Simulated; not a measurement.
The aim was a calculation of palladium atom (Pd), singlet (core potentials on Pd) with CAM-B3LYP/def2-SV(P).

The program was given this input:
Input:
```yaml
crystal:
  periodic: [false, false, false]
  atoms:
    - {symbol: Pd, position_ang: [0.00000000, 0.00000000, 0.00000000]}
basis:
  gaussian:
  orbitals: def2-SV_P_.json
hamiltonian:
  xc: cam_b3lyp
```
The basis file holds def2-SV(P) in the JSON format of the Basis Set Exchange.

It wrote (shortened):

```
Error: YAML parse error: error: line 6 column 11: `gaussian:` is empty; name the basis at `orbitals`, or remove the key
 --> <input>:6:11
  |
4 |     - {symbol: Pd, position_ang: [0.00000000, 0.00000000, 0.00000000]}
5 | basis:
6 |   gaussian:
  |           ^ `gaussian:` is empty; name the basis at `orbitals`, or remove the key
7 |   orbitals: def2-SV_P_.json
8 | hamiltonian:
  |
```

Task: Why isn't this the intended calculation, and what should change?

Result: The block under gaussian lost its indent. The program stops before any SCF cycle: `Error: YAML parse error: error: line 6 column 11: 'gaussian:' is empty; name the basis at 'orbitals', or remove the key`. Mend: indent orbitals under gaussian.
Input:
```diff
   gaussian:
-  orbitals: def2-SV_P_.json
+    orbitals: def2-SV_P_.json
 hamiltonian:
```
The mended run converges to -127.79713 Eh.
